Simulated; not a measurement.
Reaction (formal exchange of groups at a Ga–O bond): `CC[O][GaH2]` + `CC=O` → `C[C](=O)[GaH2]` + `CCO`

Computed with an electronic-structure code on PBE0-D4/def2-TZVP structures; ΔE is electronic, products minus reactants. CBS: MP2 limit from def2 TZ/QZ plus the TZ coupled-cluster correction, frozen cores. This one scheme is used for every species. Functionals use def2-TZVPP. For Ga outer-core shells are correlated without core-valence functions, which leaves a few kJ/mol of doubt a bond. Scalar relativity is left out up to krypton. One conformer a species, not always the lowest.

```json
{"level": "ωB97X-V", "ΔE (kJ/mol)": "84.4"}
{"level": "PBE", "ΔE (kJ/mol)": "71.0"}
{"level": "CCSD(T)/def2-SVP", "ΔE (kJ/mol)": "94.9"}
{"level": "CCSD/def2-TZVPP", "ΔE (kJ/mol)": "86.7"}
```

(1) What does CCSD(T)/CBS give? (Best estimate.)

Largest T1 diagnostic among the species: 0.017.

Results:

(1) The program gave: +81.7 kJ/mol. The listed levels differ from it by 2.7, -10.7, 13.2, 5.0 kJ/mol.

Leaving LDA and LC-ωPBE aside and taking each functional with its dispersion term where it has one, the values, not all of them listed here, spread over 16.8 kJ/mol, from PBE-D4 to BHLYP-D4. From BLYP to BHLYP (50 % exact exchange), in def2-TZVPP and without D4, ΔE moves by +10.9 kJ/mol.

CCSD(T)/CBS has its own doubt, a few kJ/mol and more with outer-core shells, so smaller differences from it don't rank the levels.

Wall times of runs on species here (7 to 11 atoms): PBE-D4/def2-TZVPP single point (4 runs), 0.8 to 3.1 s each; BHLYP-D4/def2-TZVPP single point (4 runs), 0.8 to 3.9 s each; wB97X-V/def2-TZVPP single point (4 runs), 2 to 9.5 s each; PBE0-D4/def2-TZVP vibrational analysis (4 runs), 21 s to 2.6 min each. They ran on 2 to 4 threads of Arm Neoverse V1 or Arm Neoverse V2 (where recorded). Some hosts were shared with other jobs. The program was a development build.
